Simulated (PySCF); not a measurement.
Isomers of C2H7BN2.

All values: PBE0/def2-SVPD (PySCF) at PBE0-D3(BJ)/def2-SVP geometries, gas phase, one conformer each. Core orbitals are frozen in the response; Δα² is half the sum of the squared differences of the principal polarisabilities.

(1) Rank by mean static polarisability, lowest first.
A. `[CH3:1][C:2]#[N+:3][BH2-:4][NH2:5]` with N3–B4–N5–H 76° and -76°
B. `C(B(N)N)=C`
C. `[CH3:1][NH2+:2][BH2-:3][C:4]#[N:5]` with C1–N2–B3–C4 -62°

(2) Rank by HOMO energy, highest first.
A. `C=CB(N)N`
B. `C[B@@H-]([NH3+])C#N`
C. `[CH3:1][C:2]#[N+:3][BH2-:4][NH2:5]` with N3–B4–N5–H 76° and -76°

(3) Rank by dipole moment, highest first.
A. `C(B(N)N)=C`
B. `C[B@@H-]([NH3+])C#N`
C. `[CH3:1][NH2+:2][BH2-:3][C:4]#[N:5]` with C1–N2–B3–C4 -62°

Answers

(1) C (8.03 Å³), B (8.52 Å³), A (9.10 Å³).

(2) C (-6.14 eV), A (-6.95 eV), B (-8.11 eV).

(3) C (7.43 D), B (7.15 D), A (1.21 D).

All values together:

```json
{"SMILES": "CC#[N+][BH2-]N", "μ (D)": "7.44", "HOMO (eV)": "-6.14", "LUMO (eV)": "-0.25", "α (Å³)": "9.10", "Δα (Å³)": "5.38", "ΔSCF removal energy (eV)": "8.40"}
{"SMILES": "C[NH2+][BH2-]C#N", "μ (D)": "7.43", "HOMO (eV)": "-8.10", "LUMO (eV)": "-0.50", "α (Å³)": "8.03", "Δα (Å³)": "2.08", "ΔSCF removal energy (eV)": "10.35"}
{"SMILES": "C[B@@H-]([NH3+])C#N", "μ (D)": "7.15", "HOMO (eV)": "-8.11", "LUMO (eV)": "-0.67", "α (Å³)": "8.17", "Δα (Å³)": "2.22", "ΔSCF removal energy (eV)": "10.24"}
{"SMILES": "C=CB(N)N", "μ (D)": "1.21", "HOMO (eV)": "-6.95", "LUMO (eV)": "-0.18", "α (Å³)": "8.52", "Δα (Å³)": "3.91", "ΔSCF removal energy (eV)": "9.09"}
```

Conformers: `[CH3:1][C:2]#[N+:3][BH2-:4][NH2:5]` with N3–B4–N5–H 76° and -76°; `[CH3:1][NH2+:2][BH2-:3][C:4]#[N:5]` with C1–N2–B3–C4 -62°.

Timing: 4 timed runs behind this (TDDFT PBE0/def2-SVPD; inputs of 12 atoms) took 39 to 64 s of wall time each, on one thread (processor not recorded).
